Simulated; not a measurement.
Reaction (alkene loss): `CC(C)(C)C[Si](F)(F)F` → `C[Si](F)(F)F` + isobutene

Program: an electronic-structure code. Geometries: PBE0-D4/def2-TZVP. ΔE: electronic, gas phase. CCSD(T)/CBS is the MP2 limit (def2-TZVPP, def2-QZVPP) plus CCSD(T) − MP2 in def2-TZVPP, frozen cores. This one scheme is used for every species. DFT in def2-TZVPP. B3LYP here is the variant with VWN-RPA as its local correlation; programs differ in this. One conformer a species, not always the lowest.

```csv
level,ΔE (kcal/mol)
B2PLYP,14.4
B3LYP,9.4
```

Problem. What does CCSD(T)/CBS give? (Best estimate.)

Solution. The program gave: +20.0 kcal/mol. The listed levels differ from it by -5.6, -10.6 kcal/mol.

Largest T1 diagnostic among the species: 0.011.

The D4 term adds +7.1 kcal/mol with B3LYP and +4.0 kcal/mol with PBE0; it sums over pairs of atoms, weighted by their polarisabilities, and B3LYP, whose exchange is more repulsive, gets the larger term. From r2SCAN to r2SCAN0 (25 % exact exchange), in def2-TZVPP and without D4, ΔE moves by +1.8 kcal/mol. Leaving LDA and LC-ωPBE aside and taking each functional with its dispersion term where it has one, the values, not all of them listed here, spread over 8.0 kcal/mol, from BLYP-D4 to PBE-QIDH. LDA lies +13.4 kcal/mol from PBE without D4.

CCSD(T)/CBS has its own doubt, a few kJ/mol and more with outer-core shells, so smaller differences from it don't rank the levels.

Wall-clock times of runs on species here (8 to 20 atoms): BLYP-D4/def2-TZVPP single point (3 runs), 1.4 to 2.7 s each on 2 to 4 threads, plus one NVIDIA H100 GPU for one of the runs; PBE0-D4/def2-TZVP vibrational analysis (2 runs), 71 to 95 s each on 2 to 4 threads. They ran on AMD EPYC 7R13 or Arm Neoverse V1 (where recorded). Some hosts and some GPUs were shared with other jobs. The program was a development build.
